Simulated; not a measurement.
Values are calculated unless marked as measured or tabulated.
Species: the protactinium ion Pa3+. Configuration: [Xe] 4f14 5d10 5f3 6s1 6p6 (not the ground configuration). Code: a radial shooting solver on a logarithmic mesh with Libxc functionals. Model: scalar-relativistic Kohn-Sham, LDA (Slater exchange, Perdew-Wang correlation), spin-polarised, spherical densities, finite nucleus; open shells are filled with parallel spins first (spin-orbit coupling, left out, can overturn this in heavy ions); Fermi nuclear charge, rms radius 5.6995 fm.

Unscreened Slater integrals over Kohn-Sham orbitals (hartree). They are taken over the spin-up orbitals.

\begin{tabular}{lr}
integral & value \\ \hline
F0(5f,5f) & 0.61426 \\
F2(5f,5f) & 0.30301 \\
F4(5f,5f) & 0.19587 \\
F6(5f,5f) & 0.14294 \\
F0(5f,6p) & 0.53622 \\
F2(5f,6p) & 0.25425 \\
G2(5f,6p) & 0.18902 \\
G4(5f,6p) & 0.13684 \\
F0(5f,6s) & 0.60242 \\
G3(5f,6s) & 0.20755 \\
F0(5f,5d) & 0.73986 \\
F2(5f,5d) & 0.33451 \\
F4(5f,5d) & 0.21028 \\
G1(5f,5d) & 0.38324 \\
G3(5f,5d) & 0.23513 \\
G5(5f,5d) & 0.16709 \\
F0(6p,6p) & 0.49534 \\
F2(6p,6p) & 0.27210 \\
F0(6p,6s) & 0.53754 \\
G1(6p,6s) & 0.33811 \\
F0(6p,5d) & 0.60178 \\
F2(6p,5d) & 0.20400 \\
G1(6p,5d) & 0.062702 \\
G3(6p,5d) & 0.059424 \\
F0(6s,6s) & 0.59904 \\
F0(6s,5d) & 0.70348 \\
G2(6s,5d) & 0.12596 \\
F0(5d,5d) & 0.98809 \\
F2(5d,5d) & 0.52354 \\
F4(5d,5d) & 0.35598 \\
\end{tabular}

Derived for the open shells (J is the average intra-shell exchange parameter used in DFT+U). 5f: F4/F2 = 0.646, F6/F2 = 0.472, J = (286 F2 + 195 F4 + 250 F6)/6435 = 0.02496 hartree.

Run time: the calculation behind this took 0.26 s of wall time on one thread (processor not recorded).
